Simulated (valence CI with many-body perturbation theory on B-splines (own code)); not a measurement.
The numbers below are computed, except where a source is named.
**Rn LXXXI: magnetic and hyperfine properties of the levels**

Level of theory: valence CI with perturbative core correlation (CI+MBPT): four valence electrons over a frozen Dirac-Fock core [He], a basis of 11 s, 11 p, 9 d, 7 f, 5 g, 2 h, 1 i functions for each j, with the one-electron correlation potential Σ1 (screened to all orders), the two-electron term Σ2, the three-electron term Σ3, Breit, model QED; selected single and double excitations, second order for the rest (own B-spline code, finite nucleus).

The last digits are not significant, and no measured levels were compared; by estimate large intervals hold to a few tenths of a per cent, small ones and those within an open d or f shell to about a per cent.

A/g_I is the dipole constant over the nuclear g factor μ/I (μ in nuclear magnetons, uniformly magnetised nucleus), B/Q the quadrupole constant per barn. Both hold the static response of the core; the bare values leave it out. Large factors of s and p1/2 electrons are usually good to 5 to 10 %; those of open d and f shells near neutrality can be off by tens of per cent, and small factors of p3/2, d and f electrons come from cancelling terms and can be off by a factor of two or in sign, in half-filled shells by more. B is blank for J = 1/2, where it vanishes, and for nearly pure S terms. Energies count from the lowest level. Levels with J = 0 are left out.

Levels are named by their leading jj configuration (3d3/2^4 stands for four electrons in 3d with j = 3/2), which in mixed levels can hold well under half, so a name can repeat and another be missing. Letters in brackets count levels of one name in rising energy.

| Level | E (eV) | g | A/g_I (MHz) | A/g_I bare | B/Q (MHz/b) | B/Q bare |
| --- | --- | --- | --- | --- | --- | --- |
| (2s^2 2p1/2 2p3/2) J=1 | 2870 | 1.457 | -2360000 | -2310000 | 1410000 | 1410000 |
| (2s^2 2p1/2 2p3/2) J=2 | 2888 | 1.115 | 5120000 | 5130000 | 2720000 | 2720000 |
| (2s 2p1/2^2 2p3/2) J=2 | 3261 | 1.464 | 1.30e+07 | 1.29e+07 | 2750000 | 2750000 |
| (2s 2p1/2^2 2p3/2) J=1 | 3369 | 1.109 | -1.03e+07 | -1.02e+07 | 1520000 | 1520000 |
| (2s^2 2p3/2^2) J=2 | 5796 | 1.280 | 1390000 | 1420000 | 93800 | 93900 |
| (2s 2p1/2 2p3/2^2) J=2 [a] | 6098 | 1.535 | 9000000 | 8950000 | 280000 | 281000 |
| (2s 2p1/2 2p3/2^2) J=3 | 6145 | 1.277 | 1.17e+07 | 1.16e+07 | -7180 | -7230 |
| (2s 2p1/2 2p3/2^2) J=1 [a] | 6257 | 1.291 | -1.32e+07 | -1.30e+07 | -600000 | -601000 |
| (2s 2p1/2 2p3/2^2) J=2 [b] | 6264 | 1.029 | -1120000 | -1040000 | -196000 | -196000 |
| (2s 2p1/2 2p3/2^2) J=1 [b] | 6270 | 1.268 | 3.14e+07 | 3.11e+07 | 366000 | 367000 |
| (2p1/2^2 2p3/2^2) J=2 | 6677 | 1.288 | 1310000 | 1370000 | 90200 | 90300 |
| (2s 2p3/2^3) J=2 | 9098 | 1.430 | 1.32e+07 | 1.31e+07 | -2850000 | -2860000 |
| (2s 2p3/2^3) J=1 | 9205 | 1.134 | -1.04e+07 | -1.03e+07 | -1290000 | -1290000 |
| (2p1/2 2p3/2^3) J=1 | 9572 | 1.457 | -2460000 | -2360000 | -1400000 | -1400000 |
| (2p1/2 2p3/2^3) J=2 | 9590 | 1.108 | 5100000 | 5130000 | -2900000 | -2900000 |
| (2s^2 2p1/2 3s) J=1 | 14960 | 1.285 | 1.53e+07 | 1.52e+07 | -17900 | -17900 |
| (2s^2 2p1/2 3p1/2) J=1 | 15069 | 0.617 | 1.07e+07 | 1.07e+07 | -4120 | -4120 |
| (2s 2p1/2^2 3s) J=1 | 15319 | 1.974 | 3.12e+07 | 3.09e+07 | 5220 | 5230 |
| (2s 2p1/2^2 3p1/2) J=1 | 15443 | 1.307 | 2.66e+07 | 2.64e+07 | -7510 | -7510 |
| (2s^2 2p1/2 3p3/2) J=2 | 15946 | 1.134 | 4420000 | 4420000 | 867000 | 868000 |
| (2s^2 2p1/2 3p3/2) J=1 | 15947 | 1.492 | -3540000 | -3510000 | 438000 | 438000 |
| (2s^2 2p1/2 3d3/2) J=2 | 16024 | 0.731 | 4300000 | 4290000 | 173000 | 173000 |
| (2s^2 2p1/2 3d3/2) J=1 | 16052 | 0.823 | -3790000 | -3780000 | 79600 | 80100 |
| (2s^2 2p1/2 3d5/2) J=2 | 16249 | 1.287 | -1860000 | -1860000 | 190000 | 191000 |
| (2s^2 2p1/2 3d5/2) J=3 | 16255 | 1.083 | 2820000 | 2810000 | 166000 | 167000 |
| (2s 2p1/2^2 3p3/2) J=2 | 16313 | 1.469 | 1.16e+07 | 1.15e+07 | 821000 | 822000 |
| (2s 2p1/2^2 3p3/2) J=1 | 16318 | 1.145 | -1.16e+07 | -1.15e+07 | 442000 | 443000 |
| (2s 2p1/2^2 3d3/2) J=1 | 16389 | 0.477 | -1.18e+07 | -1.17e+07 | 78800 | 79300 |
| (2s 2p1/2^2 3d3/2) J=2 | 16395 | 1.086 | 1.22e+07 | 1.21e+07 | 153000 | 154000 |
| (2s 2p1/2^2 3d5/2) J=3 | 16610 | 1.313 | 8160000 | 8080000 | 159000 | 160000 |
| (2s 2p1/2^2 3d5/2) J=2 | 16630 | 1.039 | -7910000 | -7830000 | 130000 | 131000 |

Run time: the calculation behind this took 3.4 min of wall time on one thread of Arm Neoverse V2. The host was shared with other jobs, which can slow a run.
